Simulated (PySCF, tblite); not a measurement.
Isomers of C6H14N2. Computed values, GFN2-xTB/tblite, gas phase, harmonic and unscaled. The method is semi-empirical: single wavenumbers can be off by several per cent or more. One conformer each.

Electronic energies: PBE0/pcSseg-1 single points on the GFN2-xTB geometries (PySCF, gas phase).

| SMILES | electronic energy, lowest = 0 (kJ/mol) |
| --- | --- |
| C=CCN(C)NCC | 83.8 |
| CCCNNC1CC1 | 73.6 |
| CCNN1CCCC1 | 0.0 |
| C=CCNN(C)CC | 89.7 |

Question: How do GFN2-xTB zero-point energies change the relative energies?

Answer: 
| SMILES | ZPE (kJ/mol) | of it from modes above 1550 cm⁻¹ | electronic (kJ/mol) | with ZPE, lowest = 0 (kJ/mol) | lowest mode (cm⁻¹) | rings |
| --- | --- | --- | --- | --- | --- | --- |
| CCNN1CCCC1 | 519.3 | 249.6 | 0.0 | 0.0 | 30 | 1 |
| CCCNNC1CC1 | 515.4 | 255.1 | 73.6 | 69.7 | 35 | 1 |
| C=CCN(C)NCC | 508.4 | 262.0 | 83.8 | 72.9 | 41 | 0 |
| C=CCNN(C)CC | 507.8 | 261.6 | 89.7 | 78.2 | 38 | 0 |

The zero-point energies span 11.5 kJ/mol, from `C=CCNN(C)CC` to `CCNN1CCCC1`. The order is unchanged.

Question: And how do the electronic energies of GFN2-xTB itself compare?

Answer: `CCNN1CCCC1` 0.0; `CCCNNC1CC1` 115.1; `C=CCN(C)NCC` 122.6; `C=CCNN(C)CC` 128.5 kJ/mol, lowest = 0. Against the energies above, taken from the same isomer `CCNN1CCCC1`, the largest difference is 41.5 kJ/mol.

Question: What do entropy and thermal enthalpy add at 298.15 K and 1 bar (rigid rotor, harmonic oscillator, one conformer each)?

Answer: 
```tsv
SMILES	point group	symmetry number	S (J/(mol K))	H − H(0) (kJ/mol)	ZPE + H − H(0) − TS (kJ/mol)
CCNN1CCCC1	C1	1	395.0	26.11	427.7
CCCNNC1CC1	C1	1	412.7	27.98	420.3
C=CCN(C)NCC	C1	1	418.5	29.88	413.5
C=CCNN(C)CC	C1	1	426.7	30.26	410.9
```

Wall-clock times with 22 atoms in the input, where recorded: PBE0/pcSseg-1 NMR shielding in PySCF (4 runs), 23 s to 1.9 min each. They ran on one thread of Arm Neoverse V1 (where recorded). Some hosts were shared with other jobs, which can slow a run.
